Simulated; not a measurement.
Consider the formal exchange of groups at a C–C bond: `C=CC(F)(F)F` + `[Cl][GaH][Cl]` → `C=[CH][Ga]([Cl])[Cl]` + trifluoromethane.

Calculated with an electronic-structure code (gas phase, PBE0-D4/def2-TZVP geometries, no zero-point term in ΔE). CCSD(T)/CBS is the MP2 limit (def2-TZVPP, def2-QZVPP) plus CCSD(T) − MP2 in def2-TZVPP, frozen cores. This one scheme is used for every species. DFT in def2-TZVPP. For Ga outer-core shells are correlated without core-valence functions, which leaves a few kJ/mol of doubt a bond. Scalar relativity is left out up to krypton. One conformer a species, not always the lowest.

`C=CC(F)(F)F`:

Z-matrix (Å, degrees):
```
C
C 1 1.492
F 1 1.342 2 111.0
F 1 1.342 2 111.0 3 -118.5
F 1 1.335 2 113.1 3 120.8
C 2 1.320 1 123.3 3 -120.8
H 2 1.084 1 114.1 3 59.2
H 6 1.083 2 120.9 1 180.0
H 6 1.083 2 121.5 1 0.1
```

`[Cl][GaH][Cl]`:

Z-matrix (Å, degrees):
```
Ga
Cl 1 2.128
Cl 1 2.128 2 115.1
H 1 1.545 2 122.4 3 180.0
```

`C=[CH][Ga]([Cl])[Cl]`:

```xyz
8

C    -0.578   -1.153    0.699
C    -0.647    0.135    0.374
Ga    0.716    0.939   -0.727
Cl    0.729    2.989   -1.313
Cl    2.354   -0.230   -1.447
H    -1.334   -1.629    1.319
H     0.235   -1.790    0.362
H    -1.475    0.740    0.731
```

`FC(F)F`:

Cartesian coordinates in Å:
```
F 0.193 1.226 -0.424
C 0.054 -0.026 0.008
F -0.624 -0.004 1.154
F -0.656 -0.706 -0.890
H 1.032 -0.490 0.152
```

CCSD(T)/CBS gives -27.5 kJ/mol.

Problem. Another level gave -17.0 kJ/mol. Which?
A. CCSD/def2-TZVPP
B. r2SCAN/def2-TZVPP
C. PBE0-D4/def2-TZVPP
D. LDA (SPW92)/def2-TZVPP

Solution. B. r2SCAN -17.0, CCSD/def2-TZVPP -26.3, LDA (SPW92) -6.9, PBE0-D4 -21.6 kJ/mol.

Largest T1 diagnostic among the species: 0.012.

From BLYP to BHLYP (50 % exact exchange), in def2-TZVPP and without D4, ΔE moves by +3.0 kJ/mol. In def2-TZVPP, CCSD(T) changes the Hartree–Fock value by −6.9 kJ/mol (the triples alone add −1.0 kJ/mol) and MP2 changes it by −13.3 kJ/mol. Leaving LDA and LC-ωPBE aside and taking each functional with its dispersion term where it has one, the values, not all of them listed here, spread over 16.5 kJ/mol, from BLYP-D4 to B97M-V. LDA lies +12.7 kJ/mol from PBE without D4.

CCSD(T)/CBS has its own doubt, a few kJ/mol and more with outer-core shells, so smaller differences from it don't rank the levels.

Wall times of runs on species here (4 to 9 atoms): BLYP-D4/def2-TZVPP single point (4 runs), 0.6 to 2.3 s each on 2 to 4 threads; PBE0-D4/def2-TZVPP single point (4 runs), 0.65 to 3.7 s each on 2 to 4 threads; B97M-V/def2-TZVPP single point (4 runs), 2.5 to 9.5 s each on 2 to 4 threads; PBE0-D4/def2-TZVP relaxation (4 runs), 3.8 to 55 s each on 2 to 4 threads; CCSD(T)/def2-QZVPP single point, 44 s on 4 threads; PBE0-D4/def2-TZVP vibrational analysis (4 runs), 11 s to 2.1 min each on 2 to 4 threads. They ran on Arm Neoverse V1 or Arm Neoverse V2 (where recorded). Some hosts were shared, and the program was a development build.
